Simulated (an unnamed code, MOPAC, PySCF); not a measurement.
Isomers of H6O2Si3. Gas-phase values, no solvent. One relaxed conformer stands for each flexible species; it need not be the lowest. Strings in code marks are SMILES.

Quantity: electronic energy of isomers of H6O2Si3 relative to `O1[SiH2]O[SiH2][SiH2]1`, in kJ/mol. Semi-empirical values (MOPAC) are differences of heats of formation.

Level 1: frozen-core MP2/cc-pVTZ // B3LYP-D3(BJ)/def2-TZVP (unnamed code)
Level 2: HF/3-21G // B3LYP-D3(BJ)/def2-TZVP (PySCF)
Level 3: HF/STO-3G // B3LYP-D3(BJ)/def2-TZVP (PySCF)
Level 4: PM7 // B3LYP-D3(BJ)/def2-TZVP (MOPAC)

```json
[
 {"species": "`O=[SiH]O[SiH2][SiH3]` (O–Si–O–Si torsion 0°, Si–O–Si–Si torsion 0°)", "level 1": "212.0", "level 2": "268.1", "level 3": "341.4", "level 4": "194.4"},
 {"species": "`O=[Si](O)[SiH2][SiH3]` (Si–Si–O–H torsion -178°, O–Si–Si–Si torsion -108°)", "level 1": "289.6", "level 2": "378.4", "level 3": "372.4", "level 4": "330.1"},
 {"species": "`O[Si@@]1([SiH3])O[SiH2]1` (H–O–Si–Si torsion 178°)", "level 1": "260.7", "level 2": "329.9", "level 3": "329.7", "level 4": "229.0"},
 {"species": "`O=[Si]([SiH3])[SiH2]O` (Si–Si–Si–O torsion 1°, Si–Si–O–H torsion -179°)", "level 1": "356.0", "level 2": "426.4", "level 3": "407.3", "level 4": "339.8"},
 {"species": "`O[Si@@H]1O[SiH2][SiH2]1` (H–O–Si–Si torsion 179°)", "level 1": "142.3", "level 2": "164.7", "level 3": "154.9", "level 4": "177.9"}
]
```
